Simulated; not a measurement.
Pu+, configuration [Rn] 5f6 7s1 (the NIST ground configuration). Calculated with a radial shooting solver on a logarithmic mesh with Libxc functionals: scalar-relativistic Kohn-Sham, exchange-only PBE, spin-unpolarised, spherical densities, point nucleus.

Normalised radial functions P(r) = r R(r), r in bohr:

r	5p
0.0007404	0.0037
0.001216	0.0080
0.001997	0.0176
0.003253	0.0376
0.005341	0.0793
0.008771	0.1580
0.0144	0.2822
0.02365	0.4054
0.03853	0.3496
0.06327	-0.1073
0.1039	-0.5776
0.1706	0.0684
0.278	0.8160
0.4565	-0.5855
0.7496	-1.3717
1.231	-0.4222
2.005	-0.0258
3.293	-0.0002
5.407	0.0000
8.879	0.0000
14.46	0.0000

5p: eigenvalue -227.98 eV, 3 radial nodes at r = 0.0580, 0.166, 0.392 bohr, <r> = 0.721 bohr, 90 % of the charge inside 1.02 bohr.

Timing: the run behind this took 0.19 s (wall time) on one thread (processor not recorded).
